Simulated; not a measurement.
All-electron atom: At50+ in [Ar] 3d10 4s2 4p5. All-electron calculation, non-relativistic Kohn-Sham, TPSS, spin-polarised, spherical densities, point nucleus; open shells are filled with parallel spins first (spin-orbit coupling, left out, can overturn this in heavy ions); meta-GGA in the generalised Kohn-Sham scheme; relativity is left out, which matters for an element this heavy. Program: a radial shooting solver on a logarithmic mesh with Libxc functionals.

Radial electron density D(r) = 4 pi r^2 rho(r):

r (bohr),D(r) (e/bohr),spin D(r)
0.001217,6.706,0.0000521
0.001373,8.304,0.0000742
0.001547,10.25,0.000107
0.001745,12.60,0.000157
0.001967,15.42,0.000232
0.0022,18.54,0.000338
0.002481,22.48,0.000509
0.002797,27.08,0.000772
0.003154,32.41,0.00118
0.003556,38.48,0.00179
0.004009,45.31,0.00274
0.004521,52.84,0.00419
0.005097,60.95,0.00638
0.005747,69.46,0.00967
0.006479,78.11,0.0146
0.007306,86.53,0.0219
0.008237,94.29,0.0325
0.009287,100.9,0.0478
0.01047,106.0,0.0694
0.01181,109.1,0.0996
0.01331,110.2,0.141
0.01501,109.2,0.195
0.01692,106.9,0.264
0.01908,104.0,0.350
0.02151,101.9,0.449
0.02426,101.8,0.558
0.02713,104.8,0.659
0.03059,111.6,0.749
0.03449,121.7,0.802
0.03889,133.5,0.794
0.04384,144.4,0.707
0.04943,151.4,0.540
0.05574,152.3,0.321
0.06284,146.6,0.110
0.07085,136.3,-0.00191
0.07989,125.8,0.0764
0.09007,119.8,0.389
0.1016,121.1,0.879
0.1145,128.4,1.37
0.1291,136.1,1.62
0.1456,136.7,1.44
0.1641,125.1,0.863
0.1851,102.3,0.217
0.2086,75.28,-0.000956
0.2352,52.84,0.573
0.2652,40.13,1.86
0.2991,35.74,3.28
0.3345,33.96,4.06
0.3771,29.58,3.93
0.4252,21.73,2.99
0.4794,12.88,1.80
0.5406,6.026,0.843
0.6095,2.185,0.305
0.6872,0.5993,0.0838
0.7748,0.1207,0.0169
0.8736,0.01727,0.00243
0.985,0.001691,0.000238
1.111,0.0001086,0.0000153

D(r) has 3 maxima, at r = 0.0133, 0.0531, 0.139 bohr, and minima at 0.0229, 0.0938 bohr, inside which lie 1.93, 11.30 electrons.

Time and hardware: the run behind this took 0.13 s of wall time on one thread (processor not recorded).
